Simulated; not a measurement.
Neutral radium inside a hard spherical wall (all orbitals vanish at R), configuration held at [Rn] 7s2 and not refilled when levels cross. All-electron calculation, scalar-relativistic Kohn-Sham, PBE, spin-unpolarised, spherical densities, point nucleus. Program: a radial shooting solver on a logarithmic mesh with Libxc functionals. Eigenvalues in eV, with the zero of energy where the potential of the charges vanishes at infinity; a dash marks a level that is unbound or too diffuse for the functional's potential to be trusted. A positive occupied level is held by the wall or, in an anion where self-interaction has pushed it up, behind a barrier. The pressure on the wall is -dE/dV.

| R (bohr) | E (hartree) | kinetic (hartree) | e(5d) | e(6s) | e(6p) | e(7s) | e(6d, empty) | e(7p, empty) | pressure (GPa) |
|---|---|---|---|---|---|---|---|---|---|
| free | -24974.3111 | 28897.343 | -69.202 | -34.966 | -16.579 | -3.282 | -1.312 | -1.009 | 0 |
| 7 | -24974.2341 | 28897.763 | -67.448 | -33.276 | -14.982 | -1.362 | 0.447 | 2.820 | 3.17 |
| 5 | -24973.8200 | 28899.564 | -63.692 | -29.944 | -11.919 | 5.445 | 4.934 | 13.783 | 47.7 |
| 4 | -24972.7768 | 28903.931 | -57.616 | -25.013 | -6.959 | 18.983 | 12.724 | 32.737 | 281 |
| 3 | -24968.1195 | 28921.404 | -41.819 | -11.348 | 9.438 | 65.173 | 38.007 | 90.207 | 2500 |
| 2 | -24936.7631 | 29026.449 | 8.111 | 56.514 | 96.722 | 275.53 | 156.93 | 329.59 | 46900 |
| 1.5 | -24850.3378 | 29288.291 | 98.217 | 230.99 | 304.90 | 689.78 | 399.65 | 778.37 | 345000 |

Run times: 7 timed runs behind this took 0.18 to 0.21 s of wall time each (median 0.19 s), on one thread (processor not recorded).
